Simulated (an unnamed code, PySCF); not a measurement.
Gas-phase reaction (SMILES): C[Si](F)(F)Cl [chloro-difluoro-methylsilane] + Cl (HCl) → F[Si](F)(Cl)Cl [dichloro(difluoro)silane] + C (CH4); hydrogen chloride cleaves one Si-C bond, a model of a ligand-exchange step.

Geometries: B3LYP-D3(BJ)/def2-TZVP minima from the unnamed code. Correlated levels leave the core frozen unless marked. Spin-orbit coupling is left out. Non-relativistic. CBS marks a two-point X^-3 extrapolation of the correlation energy; Hartree-Fock from the larger set. The bracket is a focal-point correction in the basis named. Thermal terms are rigid-rotor harmonic-oscillator values from B3LYP-D3(BJ) frequencies (unnamed code or PySCF) at 298.15 K and 1 atm. 1 Eh = 627.5095 kcal/mol.

```
species         E, RI-MP2/CBS(aug-cc-pV(T+d)Z,aug-cc-pV(Q+d)Z)+[CCSD(T)-MP2]/aug-cc-pV(T+d)Z (unnamed code) (Eh)  E, PBE0-D4/def2-TZVPD (unnamed code + dftd4) (Eh)  H - E (Eh)
--------------  ------------------------------------------------------------------------------------------  -------------------------------------------  ----------
C[Si](F)(F)Cl                                                                                   -988.50974                                   -989.12868     0.05226
Cl (HCl)                                                                                        -460.37874                                   -460.66608     0.01000
F[Si](F)(Cl)Cl                                                                                 -1408.45745                                  -1409.34944     0.01647
C (CH4)                                                                                          -40.46129                                    -40.47492     0.04840
```

Question: Work out ΔE and ΔH at 298.15 K at the first level, then ΔH at the second.

Answer: 
1. ΔE = [(-1408.45745) + (-40.46129)] - [(-988.50974) + (-460.37874)] = -0.03026 Eh = -19.0 kcal/mol at RI-MP2/CBS(aug-cc-pV(T+d)Z,aug-cc-pV(Q+d)Z)+[CCSD(T)-MP2]/aug-cc-pV(T+d)Z.
2. The terms H - E add up to 0.00261 Eh, so ΔH = (-0.03026 + (0.00261))×627.5095 = -17.4 kcal/mol.
3. At PBE0-D4/def2-TZVPD the same steps give ΔE = -18.6 and ΔH = -16.9 kcal/mol, slightly less exothermic than at the first level.
4. These values are not checked against measurement here, since the tables used lack a sound gas-phase enthalpy of formation for at least one species.
